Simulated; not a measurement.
Highest harmonic wavenumber: PBE against PBE0 for 8 heavy main-group (beyond krypton) species (cm⁻¹; each level at its own relaxed geometries; where no basis is named, def2-TZVP with def2 ECPs; DFT functionals carry a dispersion term only where D3 is named).

| species | quantity | PBE | PBE0 | PBE − PBE0 |
|---|---|---|---|---|
| SbF5, singlet | highest mode | 668 | 725 | -57 |
| [SnF3]+, singlet | highest mode | 704 | 758 | -54 |
| SbF2Cl, singlet | highest mode | 605 | 649 | -44 |
| SbFCl2, singlet | highest mode | 589 | 632 | -42 |
| [TeCl3]+, singlet | highest mode | 398 | 427 | -29 |
| [SbCl2]+, singlet | highest mode | 412 | 439 | -27 |
| [InBr2]+, singlet | highest mode | 354 | 372 | -18 |
| [SnI3]+, singlet | highest mode | 243 | 259 | -16 |

Over these rows PBE lies above PBE0 in 0 and below it in 8. Mean signed difference -35.9 cm⁻¹ (median -35.7), mean absolute 35.9 cm⁻¹. Range: -57 (SbF5, singlet) to -16 ([SnI3]+, singlet); nearest: [SnI3]+, singlet.

Modes are matched by rank, not by symmetry. PBE0 is itself an approximate functional, so these are differences between two approximations. How the rows were picked: each rests on the lowest structure that PBE0 found for a species, here main-group singlets alone with hydrogen on one element at most, and only if it has the bonds drawn (isomer and cluster sets apart). 45 such values of this class stand on points that pass the checks (modes over 15 cm⁻¹, clear bonding, no singlet with degenerate open orbitals and, where defined, T1 under 0.022 for singlets or 0.03 for open shells and <S²> within 0.1 of the pure value); species with a large T1 in CCSD(T) are not taken. For 45 of them PBE reaches like points (same bonds, angles within 12°, torsions within 30°, angle sums at three-coordinate atoms within 8°) that pass too. These 8, one a species, are a random draw from those not tabulated elsewhere. Differences are taken before rounding.

[InBr2]+, singlet, [SbCl2]+, singlet, SbF5, singlet: Spin–orbit coupling is left out, which matters for heavy atoms.
